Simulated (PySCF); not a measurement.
An unknown is described by computed data only.

Formula: C7H13InS2.

| Property | Result |
| --- | --- |
| Rotational structure | rotational constants A, B, C: 0.873, 0.533, 0.406 GHz [PBE0-D3(BJ)/def2-SVP] |
| UV, first state | lowest singlet excitation: 2.86 eV (434 nm, f = 0.000) [TDDFT PBE0/def2-SVPD] |
| Polarisability | 174.8 au [PBE0/def2-SVPD] |
| Triplet | lowest triplet excitation (Tamm–Dancoff): 2.00 eV [TDA PBE0/def2-SVPD] |
| 1H NMR | chemical shifts (computed TMS as zero) by class: 7.08 (1 H), 2.54 (6 H), 0.06 (6 H) ppm [GIAO KT2/pcSseg-1 (def2-TZVP on In)] |
| Dipole | 2.97 D [PBE0/def2-SVPD] |
| NMR, other nuclei | isotropic shieldings of nuclei other than C and H, by class: 318 (2 S) ppm [GIAO KT2/pcSseg-1 (def2-TZVP on In)] |
| 13C NMR | chemical shifts (computed TMS as zero) by class: 187.6 (2 C), 128.0 (1 C), 41.3 (2 C), -6.7 (2 C) ppm [GIAO KT2/pcSseg-1 (def2-TZVP on In)] |

Electronic properties: PySCF, gas phase, density fitting. Levels stand in brackets. The structure is a single PBE0-D3(BJ)/def2-SVP conformer in the gas phase; no vibrational or solvent corrections. Atoms past krypton carry effective core potentials; spin–orbit coupling is left out. NMR classes are plain means over equivalent atoms (diastereotopic ones count apart unless rotation or inversion swaps them), as if these changed places fast.

**Question.** What is the compound? Reason from the data.

**Answer.** 7 carbons fall into 4 classes; from least to most shielded: carbon bonded to 2 C and S (187.6 ppm, 2 C, up to 2.5 ppm apart in this geometry), carbon bonded to 2 C and H (128.0 ppm), carbon bonded to C and 3 H (41.3 ppm, 2 C), carbon bonded to In and 3 H (-6.7 ppm, 2 C). Hydrogen classes from least to most shielded: 1 H on a carbon bonded to 2 C and H (7.08 ppm), 6 H on 2 like atoms (carbon bonded to C and 3 H) (2.54 ppm, a mean of values up to 0.6 ppm apart in this geometry), 6 H on 2 like atoms (carbon bonded to In and 3 H) (0.06 ppm, a mean of values up to 0.7 ppm apart in this geometry). The other shieldings belong to: 318 ppm, sulfur bonded to C and In. By its constants the optimised geometry is an asymmetric top. Structure: InMe2(sacsac), `CC1=CC(C)=[S]->[In]([CH3])([CH3])[S]1`. The assignments are read from this structure; whether some other isomer fits the data as well wasn't checked. NMR values of atoms bound to In lack the spin–orbit term that these neighbours bring.

Wall-clock times with 23 atoms in the input: KT2/pcSseg-1 In:def2-TZVP NMR shielding, 2.1 min; TDDFT PBE0/def2-SVPD, 3.6 min; PBE0-D3(BJ)/def2-SVP geometry optimisation, 15 min. They ran on one thread of Arm Neoverse V1. The times give a sense of scale, and aren't a controlled comparison. The hosts were shared, so the times are rough.
